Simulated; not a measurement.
Geometry (Å), basis cc-pVQZ:
```xyz
4

Ga    -0.17236    -0.10141     0.00281
F     -1.61890    -0.95254     0.02641
F      0.63186     1.44431    -0.48414
F      1.58070    -0.14245     0.44804
```

Output of a run of the program:

```
WARN dft: RAYON_NUM_THREADS=1 ignored (pool sized by the plan → 1); use --threads N
Functional definition: HF
integrals: 0.25 GiB planned
497 factors; integrals over basis functions are off by at most 1.4e0 eV
622 factors; integrals over basis functions are off by at most 1.3e2 eV
mean field: 0.86 GiB planned
mean field evaluation 1: about -60441.0036 eV, gradient 4.5e1 eV
mean field evaluation 2: about -60444.2214 eV, gradient 3.3e1 eV
mean field evaluation 4: about -60446.8878 eV, gradient 1.7e0 eV
mean field evaluation 8: about -60446.9259 eV, gradient 2.6e-1 eV
mean field evaluation 16: about -60446.9326 eV, gradient 2.0e-3 eV
mean field evaluation 32: about -60446.8582 eV, gradient 2.6e0 eV
mean field evaluation 64: about -60444.9894 eV, gradient 3.5e0 eV
mean field -60447.09620847 eV, -2221.3898131481 hartree, gradient 3.0e-6 eV, S^2 0.765061; 10 other end points of the search recorded, 0 dependent functions left out
17 core orbitals not correlated, not the lowest: weight in the atoms' cores, before any rotation towards them, 0.899 or more for the frozen orbitals, at most 0.085 for the correlated occupied ones
reference -60447.09620847 eV, -2221.3898131481 hartree; 12, 11 occupied and 204, 205 virtual orbitals, 622 factors
second order -23.35560534 eV of doubles, -0.00000000 eV of singles
Total energy: -60470.45181381 eV, -2222.2481158133 hartree
```

Question: Write an input that produces this run.

Answer: Several could match; the one computed here: 
```yaml
crystal:
  periodic: [false, false, false]
  atoms:
    - {symbol: Ga, position_ang: [-0.17235545, -0.10141226, 0.00281224]}
    - {symbol: F, position_ang: [-1.61889575, -0.95254242, 0.02641472]}
    - {symbol: F, position_ang: [0.63186035, 1.44430545, -0.48414334]}
    - {symbol: F, position_ang: [1.58070417, -0.14245412, 0.44804202]}
basis:
  gaussian:
    orbitals: cc-pVQZ
    fitting: {mean_field: def2-universal-jkfit, correlation: cc-pVQZ-RIFIT.json}
total_charge: 1
magnetization: {spin_polarized: true, initial_magnetization: 1}
correlation: {method: mp2, electrons: outside_noble_gas}
``` A basis named .json is the Basis Set Exchange file of that set.

Keys are those of the program.
